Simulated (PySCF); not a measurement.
Isomers of C3H5FSSi, one GFN2-xTB conformer each. Single-point energies are computed at PBE0/pcSseg-1 (PySCF, gas phase, no added dispersion term), electronic only.

```
         SMILES  GFN2-xTB relative energy (kcal/mol)
 F[Si@H]1C=CSC1                                  0.0
FCC([SiH3])=C=S                                 47.1
```

Conformers: `[F:1][CH2:2][C:3]([SiH3:4])=[C:5]=[S:6]` with F1–C2–C3–Si4 40°.

**Question.** What does PBE0/pcSseg-1 give for the same structures?

**Answer.** 
```csv
SMILES,PBE0/pcSseg-1 E (Eh),PBE0/pcSseg-1 (kcal/mol),GFN2-xTB (kcal/mol),point group
F[Si@H]1C=CSC1,-904.36056,0.0,0.0,C1
FCC([SiH3])=C=S,-904.24963,69.6,47.1,C1
```

Both levels put the same isomer lowest. As drawn, the lower has an Si–F bond, which the higher lacks; the higher has cumulated double bonds and a C=S bond, which the lower lacks.

**Question.** Which frontier levels, dipoles and rotational constants go with these structures?

**Answer.** 
| SMILES | HOMO (eV, PBE0/pcSseg-1) | LUMO (eV) | dipole (D) | A, B, C (MHz) |
| --- | --- | --- | --- | --- |
| F[Si@H]1C=CSC1 | -6.54 | -0.78 | 1.24 | 4654, 1764, 1422 |
| FCC([SiH3])=C=S | -6.71 | -2.30 | 0.96 | 3496, 1266, 966.1 |

Timing: of two timed runs behind this (PBE0/pcSseg-1 NMR shielding; inputs of 11 atoms), the shorter took 7.7 s of wall time and the longer 29 s, on one thread of AMD EPYC 9R45 or Arm Neoverse N1. The hosts were shared with other jobs, which can slow a run.
